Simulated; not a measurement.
Results of a calculation; reference values are marked as such.
All-electron atom: Cm50+ in [Kr] 4d10.

Level of theory: non-relativistic Kohn-Sham, LDA (Slater exchange, Perdew-Wang correlation), spin-unpolarised, spherical densities, point nucleus; relativity is left out, which matters for an element this heavy (a radial shooting solver on a logarithmic mesh with Libxc functionals).

Energy parts (hartree):
part                       energy
total                 -26685.9054
kinetic                26681.3946
electron-nucleus      -58889.8163
Hartree                 5876.8501
exchange-correlation    -354.3338

Orbitals (lengths in bohr, moments of r in powers of bohr):
| orbital | occ. | eigenvalue (hartree) | <r^4> |
|---|---|---|---|
| 1s | 2 | -4118.987 | 2.765e-07 |
| 2s | 2 | -793.6654 | 0.00004292 |
| 2p | 6 | -771.8716 | 0.00002652 |
| 3s | 2 | -266.5515 | 0.001293 |
| 3p | 6 | -256.0871 | 0.001111 |
| 3d | 10 | -236.6261 | 0.0006970 |
| 4s | 2 | -122.1767 | 0.01822 |
| 4p | 6 | -117.3114 | 0.01774 |
| 4d | 10 | -108.5020 | 0.01602 |
| 5s | 0 | -69.88428 | 0.1463 |
| 5p | 0 | -67.49232 | 0.1497 |

The highest occupied level is 4d at -2952.5 eV. Virial ratio -V/T = 2.00017. The electron density at the nucleus is 6.387e+05 e/bohr^3. The density falls to 0.001 e/bohr^3 at r = 0.87 bohr. Summed over all electrons, <r^2> = 2.411 bohr^2, which gives a Langevin (diamagnetic) susceptibility term of -1.91 x 10^-6 cm^3/mol.

Time and hardware: the run behind this took 0.08 s of wall time on one thread (processor not recorded).
